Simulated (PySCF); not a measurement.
The vertical singlet excitations below were computed for one of the candidates. Level of theory: TDDFT PBE0/def2-SVPD, vertical, gas phase, core orbitals frozen in the response in PySCF 2.14.0, density-fitted response routines. Geometries: GFN2-xTB, one conformer each.

```
state  λ (nm)       f
   S1   248.0  0.0004
   S2   233.9   0.307
   S3   218.0  0.0003
   S4   190.2  0.0026
   S5   186.1  0.0021
   S6   182.4  0.0064
   S7   176.5   0.458
   S8   172.4   0.013
```

Question: Which candidate is it? All have the formula C4H8O2Si2.
A. `C#C[Si](O)(O)[SiH2]C=C`
B. `C=CC#C[Si@H](O)O[SiH3]`
C. `C#C[C@H]([SiH2][SiH3])C(=O)O`

Answer: B. Its S1, at 5.00 eV, is the lowest among the candidates; the nearest of the others has S1 at 5.67 eV. S1 is HOMO-1→LUMO (96%). Löwdin shares by element: HOMO carbon 90%; LUMO carbon 78% (atoms not listed hold the other 22%). At the same level the other candidates give, for their lowest levels:
- `C#C[Si](O)(O)[SiH2]C=C`: 211 nm (f 0.010); 205 nm (f 0.013); 202 nm (f 0.000); 200 nm (f 0.015); 194 nm (f 0.012); T1 4.31 eV; HOMO -7.83, LUMO -0.72 eV
- `C#C[C@H]([SiH2][SiH3])C(=O)O`: 219 nm (f 0.015); 214 nm (f 0.007); 195 nm (f 0.004); 190 nm (f 0.022); 186 nm (f 0.004); T1 5.17 eV; HOMO -7.72, LUMO -0.73 eV

Conformer computed: `[CH2:1]=[CH:2][C:3]#[C:4][Si@H:5]([OH:6])[O:7][SiH3:8]`: C4–Si5–O7–Si8 -57°, H–O6–Si5–C4 -70°.
Triplets come from the Tamm–Dancoff approximation.

Timing: 3 timed runs behind this (TDDFT PBE0/def2-SVPD; inputs of 16 atoms) took 81 s to 1.9 min of wall time each, on one thread of Arm Neoverse N1 or Intel Xeon at 2.7 GHz. The hosts were shared, so the times are rough.
